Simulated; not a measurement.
Kinetic energies: the exact non-interacting value of the Kohn-Sham orbitals and orbital-free approximations, as 100 (|E| - |E exact|)/|E exact|, negative where the magnitude is too small. Species: Zr4+ [Kr]; Cd [Kr] 4d10 5s2; Xe39+ [Ne] 3s2 3p3; Ac3+ [Rn]; Lr3+ [Rn] 5f14. All-electron calculation, non-relativistic Kohn-Sham, exchange-only LDA, spin-polarised, spherical densities, point nucleus. Program: a radial shooting solver on a logarithmic mesh with Libxc functionals. Every spin shell is full or empty, so the densities are truly spherical. Functionals are evaluated on that one density, not self-consistently.

| functional | Zr4+ | Cd | Xe39+ | Ac3+ | Lr3+ |
|---|---|---|---|---|---|
| exact (hartree) | 3530.38 | 5457.82 | 5917.27 | 23706.0 | 33539.2 |
| Thomas-Fermi | -5.67 | -5.35 | -6.65 | -4.45 | -4.24 |
| von Weizsacker | -55.23 | -57.93 | -49.21 | -65.86 | -67.51 |
| TF + vW | +39.10 | +36.72 | +44.14 | +29.69 | +28.24 |
| LC94 | +0.06 | +0.07 | -0.28 | +0.04 | +0.04 |
| APBEK | +0.13 | +0.13 | -0.20 | +0.06 | +0.05 |
| revAPBEK | +0.33 | +0.31 | +0.06 | +0.19 | +0.17 |
| Perdew 92 | -0.69 | -0.67 | -0.99 | -0.65 | -0.63 |
| Thakkar | -0.50 | -0.56 | -0.71 | -0.80 | -0.84 |
| LKT | +20.93 | +19.46 | +24.23 | +15.29 | +14.47 |
| PG1 | +16.51 | +15.29 | +19.32 | +11.90 | +11.25 |
| Ernzerhof | -0.37 | -0.40 | -0.51 | -0.46 | -0.45 |

Run times: 5 timed runs behind this needed 0.15 to 0.48 s of wall time each (median 0.31 s), on one thread (processor not recorded).
